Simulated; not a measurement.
A set of 12 reactions (atomization), with CCSD(T)/CBS values in kJ/mol:

```tsv
reaction	ΔE
`OC1=CB1` → B• + 2 C• + 3 H• + O•	2933.5
`[SiH3]B([SiH3])[SiH3]` → B• + 9 H• + 3 Si•	3795.2
`[OH][Sn]([OH])[Cl]`• → Cl• + 2 H• + 2 O• + Sn•	1898.7
`c1cc[nH]c1` → 4 C• + 5 H• + N•	4473.0
`CC1=CC1` → 4 C• + 6 H•	4097.0
`[SiH3][SiH2][SiH3]` → 8 H• + 3 Si•	3136.2
`C[C@H]1C[C@@H]1C` → 5 C• + 10 H•	6042.3
`C1=C[SiH2]C1` → 3 C• + 6 H• + Si•	3889.6
`B1NCN1` → B• + C• + 5 H• + 2 N•	3464.3
`CCOC(O)F` → 3 C• + F• + 7 H• + 2 O•	5115.7
`N[Si](S)(Cl)C=O` → C• + Cl• + 4 H• + N• + O• + S• + Si•	3681.1
`[AlH2][SiH2]O[SiH3]` → Al• + 7 H• + O• + 2 Si•	3341.1
```

Program: an electronic-structure code. Geometries: PBE0-D4/def2-TZVP. ΔE: electronic, gas phase. CCSD(T)/CBS adds triple-zeta CCSD(T) − MP2 to the extrapolated MP2 energy (def2 sets, frozen cores). This one scheme is used for every species, atoms too. DFT in def2-TZVPP. B3LYP here is the variant with VWN-RPA as its local correlation; programs differ in this. Open shells (•) are unrestricted, without spin–orbit coupling. Spin–orbit coupling would lower the free atoms: a little for Al, B, C, Cl, F, O, S, Si; strongly for Sn. Elements past krypton have def2 core potentials. Bonds to Sn are less sure, by a few kJ/mol each and by 10 to 20 or more in all where they break to atoms, as the def2 sets lack core-valence functions. Each species was taken in one conformer, which may not be the lowest.

Give the mean, mean absolute and largest difference (level minus CCSD(T)/CBS, kJ/mol) for: PBE-D4, r2SCAN-D4, B3LYP-D4, ωB97X-V, ωB97M-V, PBE, r2SCAN, B3LYP, HF/def2-TZVPP, MP2/def2-TZVPP, CCSD/def2-TZVPP, CCSD(T)/def2-TZVPP, SCS-MP2/def2-QZVPP, CCSD/CBS(def2). (Best estimate.)

Computed: 
```csv
level,mean,mean absolute,largest
PBE-D4,76.6,105.2,195.8
r2SCAN-D4,14.4,20.3,52.1
B3LYP-D4,2.7,19.3,-40.7
ωB97X-V,19.4,22.4,43.3
ωB97M-V,14.6,23.1,42.3
PBE,56.2,97.5,176.0
r2SCAN,9.3,17.6,49.8
B3LYP,-30.1,34.3,-63.8
HF/def2-TZVPP,-1031.4,1031.4,-1485.4
MP2/def2-TZVPP,-46.7,51.5,-134.9
CCSD/def2-TZVPP,-157.1,157.1,-212.2
CCSD(T)/def2-TZVPP,-100.8,100.8,-133.4
SCS-MP2/def2-QZVPP,9.3,17.8,33.4
CCSD/CBS(def2),-56.3,56.3,-86.9
```

The largest T1 diagnostic in the set is 0.018, for Al• (customary mark 0.045).

CCSD(T)/CBS is a level of theory with its own doubt, and the functionals carry their triple-zeta basis error, so these figures describe this set and don't rank the functionals.

Wall times of runs on species here (6 to 15 atoms): PBE-D4/def2-TZVPP single point (12 runs), 1.1 to 5.5 s each on 2 to 4 threads, plus one NVIDIA H100 GPU for one of the runs; r2SCAN-D4/def2-TZVPP single point (12 runs), 1.8 to 10 s each on 2 to 4 threads, plus one NVIDIA H100 GPU for one of the runs; PBE0-D4/def2-TZVP relaxation (12 runs), 6 s to 2.8 min each on 2 to 4 threads, plus one NVIDIA H100 GPU for one of the runs; PBE0-D4/def2-TZVP vibrational analysis (8 runs), 52 s to 2.4 min each on 2 to 4 threads. They ran on various AMD EPYC, Arm Neoverse and Intel Xeon processors (where recorded). Some hosts and some GPUs were shared, and the program was a development build.
